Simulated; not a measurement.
`CC(C)OBS` + `O[Si](F)(Cl)Cl` → `CO[Si](F)(Cl)Cl` + `CCOBS`  (substitution at a C–C bond)

Program: an electronic-structure code. Geometries: PBE0-D4/def2-TZVP. ΔE: electronic, gas phase. CBS: MP2 limit from def2 TZ/QZ plus the TZ coupled-cluster correction, frozen cores. One conformer a species, not always the lowest.

```csv
level,ΔE (kJ/mol)
SCS-MP2/def2-TZVPP,67.9
MP2/def2-QZVPP,75.4
MP2/CBS(def2),76.3
CCSD/CBS(def2),69.4
```

**Question.** What does CCSD(T)/CBS give? (Best estimate.)

**Answer.** The program gave: +70.9 kJ/mol. The listed levels differ from it by -3.0, 4.5, 5.4, -1.5 kJ/mol.

Largest T1 diagnostic among the species: 0.013.

In def2-TZVPP, CCSD(T) changes the Hartree–Fock value by +14.6 kJ/mol (the triples alone add +1.5 kJ/mol) and MP2 changes it by +19.9 kJ/mol.

CCSD(T)/CBS has its own doubt, a few kJ/mol and more with outer-core shells, so smaller differences from it don't rank the levels.

Wall-clock times of runs on species here: PBE0-D4/def2-TZVP vibrational analysis (2 runs), 1.7 to 1.9 min each. They ran on 2 to 4 threads (processor not recorded). Development build of the program.
